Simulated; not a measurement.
Program: an electronic-structure code.

Input:

```yaml
crystal:
  periodic: [false, false, false]
  atoms:
    - { symbol: W, position_ang: [-0.025559, -0.051529, 0.068626] }
    - { symbol: O, position_ang: [-0.070926, 0.218629, 1.92396] }
    - { symbol: H, position_ang: [-0.082155, 1.085953, 2.34513] }
    - { symbol: O, position_ang: [1.796503, -0.485489, 0.104085] }
    - { symbol: H, position_ang: [2.149838, -1.381193, 0.15406] }
    - { symbol: F, position_ang: [0.024425, 1.863559, 0.163239] }
    - { symbol: O, position_ang: [-1.877951, -0.329412, -0.01432] }
    - { symbol: H, position_ang: [-2.300108, -1.196167, 0.00154] }
    - { symbol: F, position_ang: [-0.107363, -1.967532, 0.032064] }
    - { symbol: O, position_ang: [0.054748, 0.390029, -1.749249] }
    - { symbol: H, position_ang: [0.056847, 1.285953, -2.105135] }
basis:
  gaussian: { orbitals: def2-SVP }
hamiltonian:
  xc: pbe0
md:
  timestep: 0.5
  n_steps: 25
  ensemble: nvt_langevin
  temperature: 1500.0
  initial_velocities: maxwell_boltzmann
  seed: 371549
  temperature_schedule: [{ n_steps: 500, end_temperature: 100.0 }]
```

Run as:

```bash
$ dft run input.yaml --threads 4 --pin off --max-ram 5120MiB --backend cpu --events-out ev --progress --plain --runs-dir out
```

Question: Does this input run?

Answer: The input was rejected before any iteration.

```
Error: invalid value for `md.temperature_schedule`: takes 500 steps (the sum of its n_steps), more than the run's md.n_steps: 25 — raise that, or shorten the schedule
```

Run time: the PBE0/def2-SVP dynamics run behind this (11 atoms in its input) lasted 0.03 s of wall time on 4 threads of Arm Neoverse V1. The host was shared, so the time is rough. The program was a development build.
